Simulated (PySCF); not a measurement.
Computed with PBE-D3(BJ)/def2-TZVP // r2SCAN-D4/def2-TZVP run with PySCF. Isolated molecules, 0 K electronic values unless said otherwise. One relaxed conformer stands for a flexible species; it need not be the lowest. Delta-SCF ions had no search for a lower state. Excitations are Tamm–Dancoff values on a coarser integration grid. The basis has no diffuse functions, so Rydberg states are missing or too high.

Reference species (SMILES): `N(=C/B=N)/[H]` (neutral, multiplicity 1).

The S1 excitation (TDA) is 4.17 eV, the S1–T1 gap (TDA) comes out as 0.94 eV and the HOMO is -6.41 eV. The vertical ionisation energy (Delta-SCF) is 10.02 eV.

After one change: the S1 excitation (TDA) decreases by 0.79 eV; the S1–T1 gap (TDA) drops by 0.51 eV; the HOMO rises by 0.39 eV; the vertical ionisation energy (Delta-SCF) falls by 0.67 eV.

Question: What was changed between the two runs? The new species is one of these.
A) `[H]/N=B/N=C`
B) `[H]/N=C\N=B`
C) `BN=C=N`
D) `N#CBN`

Answer: A, `[H]/N=B/N=C`
